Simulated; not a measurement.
The numbers below are computed, except where a source is named.
Problem. Es61+, configuration [Kr] 4d1 5d1 (not the ground configuration). Level of theory: Dirac Kohn-Sham, SOGGA, spin-unpolarised, spherical densities, point nucleus; open shells fill j = l - 1/2 first (a radial shooting solver on a logarithmic mesh with Libxc functionals). Some entries of the table are withheld. Estimate them.

orbital,occ.,eigenvalue (eV),<r^2> (bohr^2),r(max) (bohr)
1s1/2,2,-142576.2,0.0002105,0.007036
2s1/2,2,-30329.69,(1),0.04315
2p1/2,2,-29428.70,0.002072,0.03011
2p3/2,4,-23865.32,0.003224,0.04000
3s1/2,2,-10387.47,0.01940,0.1217
3p1/2,2,-9994.039,0.01727,(2)
3p3/2,4,-8645.211,0.02285,(3)
3d3/2,4,-8067.934,0.01687,0.09992
3d5/2,6,-7803.880,0.01831,0.1048
4s1/2,2,-4911.753,0.07668,0.2581
4p1/2,2,(4),0.07426,0.2523
4p3/2,4,(5),0.09090,0.2819
4d3/2,1,-4023.626,0.08315,0.2644
4d5/2,0,-3932.875,0.08751,0.2720
5d3/2,1,-2427.277,0.2512,0.4905
5d5/2,0,-2385.523,0.2609,0.5007

Solution. 
(1) 2s1/2 <r^2> (bohr^2): 0.003058
(2) 3p1/2 r(max) (bohr): 0.1121
(3) 3p3/2 r(max) (bohr): 0.1310
(4) 4p1/2 eigenvalue (eV): -4736.016
(5) 4p3/2 eigenvalue (eV): -4278.588

Run time: the calculation behind this took 0.15 s on one thread (processor not recorded).
